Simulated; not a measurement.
Ideal-gas functions of `[NH2][In][O][SiH3]` radical at 600 K and 1 bar, from a frequency run at PBE0-D4/def2-TZVP.

Molar mass 177.95 g/mol, point group C1 (symmetry number 1), electronic degeneracy 2, moments of inertia 45.324, 391.733, 430.294 u Å². Harmonic wavenumbers (cm⁻¹, unscaled): 18, 49, 67, 128, 203, 404, 461, 619, 722, 732, 767, 953, 958, 990, 996, 1533, 2171, 2191, 2203, 3493, 3603.

Use S(trans) = R[1.5 ln M + 2.5 ln T − 1.1517]; rotational temperatures θ = 24.2544 K / I; S(rot) = R[ln(√π/σ · √(T³/θAθBθC)) + 1.5]; for each mode x = 1.438777 ν̃/T, S = R[x/(eˣ − 1) − ln(1 − e⁻ˣ)] and H = RT x/(eˣ − 1); 1 cm⁻¹ = 0.0119627 kJ/mol; R = 8.31446 J/(mol·K).

Task: By hand: the entropy, in J/(mol·K).

Result: Translation 188.0. Rotation: θ = 0.5351, 0.0619, 0.0564 K, giving 123.1. Vibration, mode by mode: 34.45, 26.12, 23.53, 18.17, 14.38, 8.90, 7.89, 5.75, 4.72, 4.63, 4.33, 3.04, 3.02, 2.84, 2.81, 1.01, 0.28, 0.27, 0.27, 0.02, 0.01, in all 166.4. Electronic 5.8. Sum 483.3 J/(mol·K).

Task: By hand: H − E and G − E in kJ/mol, counted from the electronic energy.

Result: Zero-point energy ½ × 23261 × 0.0119627 = 139.1; thermal vibration 41.5; translation, rotation and pV give 4 RT = 20.0. H − E = 200.6 kJ/mol, and G − E = 200.6 − 600 × 483.3/1000 = -89.4 kJ/mol.

Vibration gives 34 % of the entropy, 102.3 J/(mol·K) of it from the modes under 150 cm⁻¹: soft modes count most, and the harmonic formula is weakest for them. The sum counts one conformer and one mirror image; others add a mixing term.

Wall-clock times of runs on this molecule (9 atoms): PBE0-D4/def2-TZVP vibrational analysis, 2.4 min; PBE0-D4/def2-TZVP relaxation, 3.4 min. They ran on 4 threads of Arm Neoverse V1. The hosts were shared, and the program was a development build.
